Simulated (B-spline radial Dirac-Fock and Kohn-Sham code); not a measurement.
# Ionisation of each subshell: At²⁵⁺

System: the At²⁵⁺ ion, [Kr] 4d10 4f14; nuclear rms radius 5.5391 fm (A = 210).

Model: Dirac-Fock energy differences between relaxed states, corrected for Breit and QED terms. Program: a B-spline atomic structure program. Electron correlation is not included. Energies are counted from the vacuum level.

All terms are in eV, carry their sign (relaxation lowers the binding energy) and add up to the binding energy; ⟨r⟩ is the mean radius of the orbital in the initial state.

```csv
subshell,−ε (Koopmans),relaxation,Breit,self-energy,vacuum polarisation,binding energy,⟨r⟩ (bohr)
K (1s),97064.3,-83.58,-364.59,-249.63,55.89,96422.4,0.015
L1 (2s),18294.3,-45.40,-43.61,-38.84,8.27,18174.8,0.064
L2 (2p1/2),17591.0,-50.46,-72.08,-2.10,0.71,17467.1,0.052
L3 (2p3/2),14985.1,-45.92,-40.81,-3.43,-0.25,14894.7,0.061
M1 (3s),5023.2,-21.05,-8.59,-9.14,1.91,4986.3,0.165
M2 (3p1/2),4706.8,-22.33,-14.45,-0.75,0.19,4669.5,0.156
M3 (3p3/2),4110.9,-19.92,-7.69,-0.93,-0.07,4082.3,0.172
M4 (3d3/2),3602.6,-23.04,-6.57,0.55,-0.08,3573.5,0.150
M5 (3d5/2),3478.2,-22.21,-4.38,0.22,-0.07,3451.7,0.155
N1 (4s),1697.7,-4.87,-2.15,-2.41,0.51,1688.8,0.361
N2 (4p1/2),1557.9,-4.95,-3.52,-0.19,0.05,1549.3,0.361
N3 (4p3/2),1404.8,-3.96,-1.75,-0.24,-0.02,1398.8,0.392
N4 (4d3/2),1177.6,-4.13,-1.29,0.12,-0.02,1172.3,0.391
N5 (4d5/2),1148.4,-3.81,-0.78,0.04,-0.02,1143.8,0.401
N6 (4f5/2),851.1,-4.29,-0.25,0.09,-0.01,846.7,0.394
N7 (4f7/2),844.1,-4.12,-0.03,0.06,-0.01,840.0,0.398
```

For the deepest level, K (1s), the Breit terms make up -0.378 % of the binding energy, QED -0.201 % and orbital relaxation -0.087 %.

Going to the tabulated ground configuration of the next ion removes an electron from N7 (4f7/2), computed at 840.0 eV. NIST lists 790 ± 40 eV as the ionisation energy of this species (theoretical), -49.96 eV from the computed value.
